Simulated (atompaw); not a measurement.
## Scattering properties, PAW (atompaw) potential for phosphorus (P)

atompaw 4.2.0.5 input, output lines left out:

```
P 15
GGA-PBESOL scalarrelativistic loggrid 1500 logderivrange -3 5 201
3 3 0 0 0 0
3 1 3
0 0 0
c
c
v
c
v
1
1.75 1.45 1.40 1.50
y
-0.5
n
y
0.85
n
custom rrkj gramschmidtortho sinc
2 0 vpsmatchnc
1.60
1.75
1.75
1.75
```

The phase is arctan(r·u′/u) with u = r·R(r), unwrapped; energies in Ry, scanned from -3 to 5 Ry. A pole is an energy at which the radial function vanishes at the test radius. The pseudo phase is shifted by a multiple of π to meet the all-electron one at the reference energy, and phase errors are pseudo minus all-electron; the curves can meet again beyond the range given. Levels narrower than the energy grid can be missing from the lists of poles.

Q: For each channel, where are the poles, and over which energies does the pseudopotential scatter like the atom?

A:

| channel | radius (bohr) | reference energy (Ry) | poles, all-electron | poles, pseudo | unbroken range about the reference energy with phases within 0.05 rad | phase error 1 Ry above the reference energy (rad) |
| --- | --- | --- | --- | --- | --- | --- |
| s | 1.76 | -1.02 | 2.72 | 2.81 | the whole range | +0.000 |
| p | 1.76 | -0.40 | 3.77 | 3.75 | the whole range | -0.000 |

Note: ghost state, extra bound levels that the all-electron valence spectrum of the same l lacks: s at -48.0 eV. A true bound ghost makes a file unfit for plane-wave use.

Phases in the p channel:

| E (Ry) | all-electron | pseudo |
| --- | --- | --- |
| -3.00 | 1.155 | 1.154 |
| -2.52 | 1.099 | 1.098 |
| -2.04 | 1.018 | 1.018 |
| -1.56 | 0.895 | 0.895 |
| -1.08 | 0.692 | 0.692 |
| -0.60 | 0.332 | 0.332 |
| -0.12 | -0.220 | -0.220 |
| 0.36 | -0.738 | -0.738 |
| 0.84 | -1.057 | -1.057 |
| 1.32 | -1.240 | -1.240 |
| 1.80 | -1.353 | -1.354 |
| 2.28 | -1.431 | -1.431 |
| 2.76 | -1.487 | -1.487 |
| 3.24 | -1.531 | -1.532 |
| 3.72 | -1.567 | -1.569 |
| 4.20 | -1.599 | -1.602 |
| 4.68 | -1.628 | -1.632 |

The atompaw run behind this took 3 s of wall time on one thread (processor not recorded).
